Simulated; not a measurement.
Reactions of CH4BFO (`COBF`).

Calculated with an electronic-structure code (gas phase, PBE0-D4/def2-TZVP geometries, no zero-point term in ΔE). CCSD(T)/CBS adds triple-zeta CCSD(T) − MP2 to the extrapolated MP2 energy (def2 sets, frozen cores). This one scheme is used for every species, atoms too. DFT in def2-TZVPP. No spin–orbit coupling; open shells (•) take unrestricted orbitals. Spin–orbit coupling would lower the free atoms: a little for B, C, F, O. One conformer a species, not always the lowest.

```csv
reaction,PBE-D4 (eV),B2PLYP (eV),ωB97M-V (eV),CCSD(T)/CBS(def2) (eV)
`COBF` + `O[SiH3]` → `FBO[SiH3]` + CH₃OH,0.06,0.04,0.04,0.03
`COBF` + CH₃NH₂ → `CNBF` + CH₃OH,0.08,0.13,0.12,0.12
`COBF` → `OCBF`,1.48,1.60,1.54,1.55
`COBF` + H₂S → `FBS` + CH₃OH,0.68,0.80,0.80,0.77
`COBF` → B• + C• + F• + 4 H• + O•,34.56,33.67,33.98,33.82
```

Largest T1 diagnostic: 0.014, for B•.

Wall times of runs on species here: PBE0-D4/def2-TZVP vibrational analysis (8 runs), 2.9 s to 2.2 min each. They ran on 2 threads of AMD EPYC 7R13 (where recorded). Some shared hosts; development build.
